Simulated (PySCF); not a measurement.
# Correlation energy of B⁻ (boron, charge -1)

[He] 2s2 2p2, high-spin 3P determinant. Computed with PySCF 2.14 in aug-cc-pwCVTZ, with no relativity, point nucleus. Frozen: nothing; 6 electrons correlated.

```csv
level,correlation energy (mhartree)
CCSD,-126.54
(T),-4.16
CCSD(T),-130.70
```

Diagnostics: T1 = 0.016, D1 = 0.0340, largest double amplitude 0.102.

Cost of the coupled-cluster step: roughly 5 core-seconds, for 6 correlated electrons.
